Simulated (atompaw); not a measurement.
**PBEsol PAW (atompaw) dataset for Am (Z = 95), scalar-relativistic all-electron reference.**

atompaw 4.2.0.5 input, output lines left out:

```
Am 95
GGA-PBESOL scalarrelativistic loggrid 2001 logderivrange -6 5 276
7 7 6 5 0 0
7 1 0
6 2 0
5 3 7
0 0 0
c
c
c
c
c
v
v
c
c
c
c
v
v
c
c
c
v
c
c
2
3.00 2.25 2.35 2.10
n
n
y
2.6
n
custom polynom2 7 10 vanderbiltortho sinc
3 0 vpsmatchnc
2.40
2.65
2.10
3.00
3.00
3.00
```

Poles of the logarithmic derivatives, all-electron (AE) and pseudo (PS). s: poles at -3.7, 2.3 (AE) and -3.7, 2.6 (PS) Ry. p: poles at -1.5, 4.1 (AE) and -1.5, 1.3 (PS) Ry. d: poles at 0.9 (AE) and 0.9 (PS) Ry. Test radius 3.01 bohr.

* Cutoffs needed: 18 Ry and 35 Ry (the cutoffs (Ry, on a coarse ladder) from which the occupation-weighted sum of valence levels, in a spherical-Bessel basis at the reference potential, stays within 10 and 1 mRy of its value at 400 Ry)
* Ghost test: ghost states, extra bound levels that the all-electron valence spectrum of the same l lacks: p at -1910.9 eV, s at -1273.0 eV, d at -680.1 eV, s at -234.5 eV, p at -155.6 eV and 1 more; a true bound ghost makes a file unfit for plane-wave use (spherical-Bessel basis up to 400 Ry, 20 bohr box)
* Lowest eigenvalue of the overlap operator: 0.12 (p channel)
* Overlap eigenvalues printed by atompaw (projector basis): 0.177, 0.59, 2.79, 8.57e+03, 6.88e+04, 1.43e+06
* Share of each valence orbital outside the PAW sphere: 6s 0 %, 7s 77 %, 6p 4 %, 7p 96 %, 6d 57 %

Time and hardware: the atompaw run behind this took 11 s on one thread (processor not recorded).
